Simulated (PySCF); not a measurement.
Computed NMR parameters against published values

Molfile (atoms numbered from 1):
```
C6H7N
     RDKit          3D

 14 14  0  0  0  0  0  0  0  0999 V2000
   -2.0707    0.1884   -0.0465 C   0  0  0  0  0  0  0  0  0  0  0  0
   -0.5895   -0.0212   -0.0383 C   0  0  0  0  0  0  0  0  0  0  0  0
    0.3025    1.0176    0.2009 C   0  0  0  0  0  0  0  0  0  0  0  0
    1.6617    0.7593    0.2175 C   0  0  0  0  0  0  0  0  0  0  0  0
    2.0922   -0.5396   -0.0092 C   0  0  0  0  0  0  0  0  0  0  0  0
    1.2622   -1.5481   -0.2455 N   0  0  0  0  0  0  0  0  0  0  0  0
   -0.0376   -1.2804   -0.2574 C   0  0  0  0  0  0  0  0  0  0  0  0
   -2.5834   -0.6383   -0.5405 H   0  0  0  0  0  0  0  0  0  0  0  0
   -2.3384    1.1124   -0.5631 H   0  0  0  0  0  0  0  0  0  0  0  0
   -2.4629    0.2587    0.9725 H   0  0  0  0  0  0  0  0  0  0  0  0
   -0.0680    2.0235    0.3716 H   0  0  0  0  0  0  0  0  0  0  0  0
    2.3795    1.5502    0.3998 H   0  0  0  0  0  0  0  0  0  0  0  0
    3.1520   -0.7786   -0.0037 H   0  0  0  0  0  0  0  0  0  0  0  0
   -0.6957   -2.1233   -0.4587 H   0  0  0  0  0  0  0  0  0  0  0  0
  1  2  1  0
  2  3  1  0
  3  4  2  0
  4  5  1  0
  5  6  2  0
  6  7  1  0
  7  2  2  0
  1  8  1  0
  1  9  1  0
  1 10  1  0
  3 11  1  0
  4 12  1  0
  5 13  1  0
  7 14  1  0
M  END
```

Published estimates (parent shift plus substituent increments) and measurements: δ 13C C7 151.1; C5 147.5; C3 135.9; C2 132.6; C4 122.8; δ 1H H14 8.44; H13 8.42; H11 7.46; H12 7.18 ppm (estimated from measurements, as parent shift plus tabulated substituent increment; solution, not stated per compound (mostly CDCl3 or CCl4); Pretsch, Buehlmann, Badertscher, Structure Determination of Organic Compounds, 4th ed. (2009)).

[PySCF: coordinates at the PBE0-D3(BJ)/def2-TZVP level; shieldings: GIAO B97-2/pcSseg-2; one computed conformer; relativity neglected; averaged over atoms made equivalent by symmetry, fast rotation or ring inversion; gas phase]

Question: What does the calculation give, and how does it compare?

Answer: 
Reference values: estimated from measurements, as parent shift plus tabulated substituent increment (solution, not stated per compound (mostly CDCl3 or CCl4); Pretsch, Buehlmann, Badertscher, Structure Determination of Organic Compounds, 4th ed. (2009)).
```csv
atoms,quantity,reference,computed,"computed, scaled"
C7,δ 13C,151.1,158.7,151.1
C5,δ 13C,147.5,155.4,147.9
C3,δ 13C,135.9,142.3,135.2
C2,δ 13C,132.6,139.6,132.6
C4,δ 13C,122.8,128.4,121.8
H14,δ 1H,8.44,8.80,8.39
H13,δ 1H,8.42,8.75,8.35
H11,δ 1H,7.46,7.68,7.35
H12,δ 1H,7.18,7.31,7.00
```

Computed shifts are σ(ref) − σ with the named reference compound (TMS for H and C) calculated as an isolated molecule at the same level. The measured values may be among those fitted. Shieldings were converted by linear fits to measured shifts (mostly CDCl3, TMS scale, for H and C): 13C (scatter 2.0 ppm rms, 2.1 ppm with the 1 outlier that the fit left out); 1H (scatter 0.14 ppm rms, 0.16 ppm with the 4 outliers that the fit left out). A few per cent of atoms miss by over 2 rms, more outside the fitted compound classes.

Question: How far are the unscaled 13C shifts from the references?

Answer: Mean signed difference +6.90 ppm, mean absolute 6.90 ppm over 5 comparisons; the largest is +7.9 ppm at C5 (aromatic CH next to a ring nitrogen).

Question: How far are the unscaled 1H shifts from the references?

Answer: Mean signed difference +0.26 ppm, mean absolute 0.26 ppm over 4 comparisons; the largest is +0.36 ppm at H14 (hydrogen on an aromatic CH next to a ring nitrogen).

Cost: the B97-2/pcSseg-2 NMR shielding run behind this (14 atoms in its input) took 38 s of wall time on one thread of Intel Xeon 6975P-C, with a peak memory of 1.4 GiB. The host was shared with other jobs, which can slow a run.
